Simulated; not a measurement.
All-electron atom: No2+ in [Rn] 5f14. Calculated with a radial shooting solver on a logarithmic mesh with Libxc functionals: scalar-relativistic Kohn-Sham, SCAN, spin-polarised, spherical densities, finite nucleus; meta-GGA in the generalised Kohn-Sham scheme; Fermi nuclear charge, rms radius 5.9 fm (estimated from 0.836 A^(1/3) + 0.57 fm).

X-ray form factor f0, the Fourier transform of the density (f0(0) = 100):

sin(theta)/lambda (1/angstrom),f0 (electrons)
0.05,99.070
0.1,96.438
0.15,92.520
0.2,87.837
0.25,82.869
0.3,77.973
0.4,69.126
0.5,61.822
0.6,55.843
0.8,46.683
1,40.014
1.25,33.765
1.5,28.769
2,20.999

Timing: the run behind this took 0.5 s on one thread (processor not recorded).
